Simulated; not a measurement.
The program was given this input:
Input:
```yaml
crystal:
  periodic: [false, false, false]
  atoms:
    - {symbol: Cl, position_ang: [-0.80000000, 1.48110000, -0.43510000]}
    - {symbol: C, position_ang: [0.00290000, 0.00110000, 0.11580000]}
    - {symbol: Cl, position_ang: [-0.90250000, -1.42970000, -0.40560000]}
    - {symbol: Cl, position_ang: [1.66890000, -0.06370000, -0.48340000]}
    - {symbol: H, position_ang: [0.03060000, 0.01120000, 1.20840000]}
basis:
  gaussian:
    orbitals: def2-TZVP
total_charge: -1
magnetization: {spin_polarized: true, initial_magnetization: 1}
correlation: {method: mp2}
```

Q: Estimate the SCF-reference <S^2> that MP2/def2-TZVP returns for this input.

A: 0.769

Q: What is the computed MP2 correlation energy (MP2/def2-TZVP, with the 16 core orbitals left uncorrelated)?

A: -0.7576 Eh

Q: Estimate the number of basis functions that MP2/def2-TZVP returns for this input.

A: 148

The anion is held at a geometry close to that of neutral chloroform, where the extra electron may not be bound; its values then depend on the basis.
